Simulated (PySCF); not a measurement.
## Two-component Hartree-Fock for Np⁴⁹⁺ (neptunium, charge +49)

Start: [Kr] 4d8; 4d3/2 filled at m_j = -3/2, -1/2, +1/2, +3/2; 4d5/2 filled at m_j = -1/2, +1/2, +3/2, +5/2. Calculated with PySCF 2.14 in an uncontracted even-tempered set (16 s from 7.1 bohr⁻², ratio 2.8; 14 p from 9.3 bohr⁻², ratio 2.8; 9 d from 9.3 bohr⁻², ratio 2.8; 3 f from 39 bohr⁻², ratio 3): generalised Hartree-Fock with the X2C-1e Hamiltonian and a Gaussian nucleus; one run each with spin-orbit coupling (SO) switched off, then screened by Boettger's factors.

| spinor shell | electrons | ε, spin-free (eV) | ε, screened SO (eV) | weight of nominal j (screened SO) | rms radius, screened SO (bohr) |
| --- | --- | --- | --- | --- | --- |
| 1s1/2 | 2 | -121815.6 | -121729.9 | 1.000 | 0.0150 |
| 2s1/2 | 2 | -24993.1 | -24965.0 | 1.000 | 0.0609 |
| 2p1/2 | 2 | -21161.3 | -24147.2 | 1.000 | 0.0510 |
| 2p3/2 | 4 | -21161.3 | -20105.3 | 1.000 | 0.0606 |
| 3s1/2 | 2 | -8157.0 | -8147.2 | 1.000 | 0.154 |
| 3p1/2 | 2 | -7073.6 | -7779.8 | 1.000 | 0.146 |
| 3p3/2 | 4 | -7073.6 | -6814.5 | 1.000 | 0.165 |
| 3d3/2 | 4 | -6136.7 | -6251.6 | 1.000 | 0.142 |
| 3d5/2 | 6 | -6136.7 | -6053.2 | 1.000 | 0.147 |
| 4s1/2 | 2 | -3609.4 | -3605.8 | 1.000 | 0.319 |
| 4p1/2 | 2 | -3212.1 | -3443.7 | 1.000 | 0.317 |
| 4p3/2 | 4 | -3212.1 | -3125.2 | 1.000 | 0.352 |
| 4d3/2 | 4 | -2849.0 | -2884.0 | 0.998 | 0.333 |
| 4d5/2 | 4 | -2849.0 | -2822.2 | 0.999 | 0.342 |

| quantity | spin-free | screened SO |
| --- | --- | --- |
| E (hartree) | -27077.18908 | -27170.16134 |
| M_J | 4 | 4 |
| ⟨J²⟩ | 20.001 | 20.001 |
| ⟨L²⟩ | 12.000 | 13.483 |
| ⟨S²⟩ | 2.000 | 1.935 |

Each row is a mean over spinors that exchange with the open shell spreads.

Breit and QED terms are absent; they matter most for the inner s and p1/2 levels.

Densities and radii are taken from the X2C orbitals without a picture-change correction, which distorts them close to the nucleus.

Without spin-orbit coupling the j labels of p, d and f shells carry no meaning; the spin-free column gives the mean over the occupied spinors of each nl shell.

Timing: of two timed runs behind this, the shorter took 6.7 s of wall time and the longer 15 s, on one thread of Arm Neoverse V2. The hosts were shared, so the times are rough. Work shared with other runs, such as the integrals, isn't counted.
